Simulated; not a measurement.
Species: H6O2Si3, SMILES `O=[SiH]O[SiH2][SiH3]` (O–Si–O–Si torsion 0°, Si–O–Si–Si torsion 0°) (charge 0, multiplicity 1).

Give a relaxed geometry from B3LYP-D3(BJ)/def2-TZVP run with an electronic-structure code.

One answer among several that fit: the end point of this relaxation, one of several conformers (outside a Z-matrix the atoms follow the SMILES, hydrogens last).
Cartesian coordinates (Å) in one orientation:
```xyz
11

O     -1.489     0.492     1.908
Si    -2.090     0.625     0.521
O     -1.321     0.356    -0.864
Si     0.249    -0.117    -1.266
Si     1.574    -0.434     0.648
H     -3.468     1.019     0.204
H      0.788     0.947    -2.144
H      0.114    -1.360    -2.060
H      1.025    -1.516     1.491
H      1.702     0.827     1.409
H      2.917    -0.839     0.154
```
